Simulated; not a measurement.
Kinetic energies: the exact non-interacting value of the Kohn-Sham orbitals and orbital-free approximations, in hartree. Species: Rf4+ [Rn] 5f14; Ga3+ [Ar] 3d10; Ag [Kr] 4d10 5s1; Cs4+ [Kr] 4d10 5s2 5p3; In+ [Kr] 4d10 5s2. Method: non-relativistic Kohn-Sham, LDA (Slater exchange, Perdew-Wang correlation), spin-polarised, spherical densities, point nucleus; computed with a radial shooting solver on a logarithmic mesh with Libxc functionals. Every spin shell is full or empty, so the densities are truly spherical. Functionals are evaluated on that one density, not self-consistently.

| functional | Rf4+ | Ga3+ | Ag | Cs4+ | In+ |
|---|---|---|---|---|---|
| exact | 34319.1 | 1917.82 | 5191.82 | 7542.99 | 5733.75 |
| Thomas-Fermi | 32868 | 1797.5 | 4912.0 | 7152.7 | 5428.7 |
| von Weizsacker | 11113 | 935.71 | 2199.2 | 3038.4 | 2396.1 |
| TF + vW | 43981 | 2733.2 | 7111.2 | 10191 | 7824.8 |
| TF + vW/9 | 34102 | 1901.5 | 5156.3 | 7490.3 | 5694.9 |
| APBEK | 34338 | 1917.7 | 5198.2 | 7549.6 | 5740.9 |
| Perdew 92 | 34105 | 1901.7 | 5156.8 | 7490.9 | 5695.4 |
| Pearson | 34059 | 1893.5 | 5143.1 | 7473.7 | 5680.9 |
| LKT | 39267 | 2360.1 | 6210.0 | 8936.4 | 6840.8 |
| DePristo-Kress | 34252 | 1914.2 | 5187.2 | 7532.8 | 5728.6 |

Time and hardware: 5 timed runs behind this took 0.12 to 0.24 s of wall time each (median 0.16 s), on one thread (processor not recorded).
